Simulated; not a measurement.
```yaml
crystal:
  periodic: [false, false, false]
  atoms:
    - {symbol: Ag, position_ang: [-0.011748, 0.003955, 0.615281]}
    - {symbol: C, position_ang: [-0.036849, 0.006279, 2.634217]}
    - {symbol: O, position_ang: [-0.046785, 0.004350, 3.778102]}
    - {symbol: C, position_ang: [0.019416, -0.002693, -1.460405]}
    - {symbol: H, position_ang: [-1.010690, 0.034426, -1.871332]}
    - {symbol: H, position_ang: [0.510033, -0.920448, -1.845561]}
    - {symbol: H, position_ang: [0.576623, 0.874140, -1.850292]}
basis:
  gaussian: {orbitals: def2-mTZVP, nuclear_model: gaussian}
hamiltonian: {xc: {name: wB97X-V}}
scf: {omitted_lower_state_checks: [starts]}
output: {forces: true}
```

```sh
$ dft run in.yaml --threads 4 --pin off --events-out ev --progress --plain --max-ram 3916MiB
```

It prints (some lines left out):

```
Functional definition: wB97X-V
  name "wB97X-V"
  cite "Mardirossian & Head-Gordon, Phys. Chem. Chem. Phys. 16, 9904 (2014) doi:10.1039/C3CP54374A"
  cite "Becke, J. Chem. Phys. 107, 8554 (1997) doi:10.1063/1.475007"
  cite "Vydrov & Van Voorhis, J. Chem. Phys. 133, 244103 (2010) doi:10.1063/1.3521275"
  parameter omega = 0.3/bohr
  parameter cx = 0.167
  parameter cx1 = 0.603
  parameter cx2 = 1.194
  parameter css0 = 0.556
  parameter css1 = -0.257
  parameter cos0 = 1.219
  parameter cos1 = -1.850
  parameter b = 6.0
  parameter c = 0.01
  exchange = spin_sum(e_x_unif_sr(omega)*poly(b97_u_x, 1 - cx, cx1, cx2)) + cx*exact_x_sr(omega) + exact_x_lr(omega)
  correlation = spin_sum(e_c_pw_same_spin*poly(b97_u_same, css0, css1))
      + integral(e_c_pw_opposite_spin*poly(b97_u_opposite, cos0, cos1)) + vv10(b, c)
these checks for a lower state are left out or cut short: starts
1057 factors; integrals over basis functions are off by at most 1.1e-3 eV
269 factors; integrals over basis functions are off by at most 1.9e-5 eV
mean field evaluation 1: about -8162.7851 eV, gradient 5.2e1 eV
mean field evaluation 2: about -8160.8687 eV, gradient 6.7e1 eV
mean field evaluation 4: about -8168.2472 eV, gradient 3.1e0 eV
mean field evaluation 8: about -8168.4018 eV, gradient 4.0e-1 eV
mean field evaluation 16: about -8168.4021 eV, gradient 3.3e-5 eV
mean field -8168.40207510 eV, -300.1832395182 hartree, gradient 3.4e-5 eV, S^2 0.000000; 0 other end points of the search recorded, 0 dependent functions left out
the calculation of the forces begins
reference -8168.40207282 eV, -300.1832394342 hartree; 21, 21 occupied and 83, 83 virtual orbitals, 1057 factors
Total energy: -8168.40207282 eV, -300.1832394342 hartree
Atom 0 at    -0.011748     0.003955     0.615281 Å, force     0.005079    -0.001046    -0.354948 eV/Å
Atom 1 at    -0.036849     0.006279     2.634217 Å, force    -0.021624    -0.004050     2.490822 eV/Å
Atom 2 at    -0.046785     0.004350     3.778102 Å, force     0.015354     0.004671    -1.978578 eV/Å
Atom 3 at     0.019416    -0.002693    -1.460405 Å, force     0.005792    -0.000718    -0.471919 eV/Å
Atom 4 at    -1.010690     0.034426    -1.871332 Å, force     0.478983    -0.017357     0.111784 eV/Å
Atom 5 at     0.510033    -0.920448    -1.845561 Å, force    -0.226305     0.425130     0.100529 eV/Å
Atom 6 at     0.576623     0.874140    -1.850292 Å, force    -0.257278    -0.406630     0.102309 eV/Å
Dipole moment:    -0.011529     0.002326     0.780701 e Å
Checks for a lower state left out: starts
```

Hardware: 4 threads of Intel Xeon on a shared host. Wall time 11 s.

In the def2 sets Ag takes a core potential; there is no spin–orbit coupling.
